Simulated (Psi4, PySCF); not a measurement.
HOSi, charge +1, singlet, geometry from GFN2-xTB (a state made from the parent by changing its charge). Base run: HF/cc-pVDZ, TDA run with PySCF.

PySCF was given this input:
```python
from pyscf import gto, scf, tdscf

mol = gto.Mole()
mol.atom = '''
    O    -0.000000   -0.000000   -1.029179
    Si    0.000000    0.000000    0.452284
    H     0.000000    0.000000    1.901455
'''
mol.basis = 'cc-pvdz'
mol.charge = 1
mol.spin = 0
mol.verbose = 4
mol.build()

mf = scf.RHF(mol)
mf.kernel()
td = mf.TDA()
td.nstates = 5
td.kernel()
td.analyze()
```

Programs used: Psi4, PySCF; a row that names a program was run with it.

Variants of this job, named by their change:

```tsv
change	first excitation (eV)	oscillator strength of the first	second (eV)
base	6.20	0.000	6.47
functional = camb3lyp	?	0.000	?
basis = 6-31+G*	6.21	0.000	6.38
functional = lc_wpbe	?	0.000	?
code = psi4	6.20	0.000	6.47
functional = b3lyp	5.60	0.000	5.69
functional = pbe	5.60	0.000	5.61
response = full linear response	?	0.000	?
nstates = 15	6.20	0.000	6.47
functional = bhandhlyp	5.74	0.000	5.97
conv_tol = 1e-3	6.20	0.000	6.47
```

Q: What belongs in the gaps?

A: 
- functional = camb3lyp, first excitation (eV): 5.68
- functional = camb3lyp, second (eV): 5.93
- functional = lc_wpbe, first excitation (eV): 5.93
- functional = lc_wpbe, second (eV): 6.22
- response = full linear response, first excitation (eV): 5.88
- response = full linear response, second (eV): 6.30

An iterative solver can miss low states, so a row lists the states that it found.
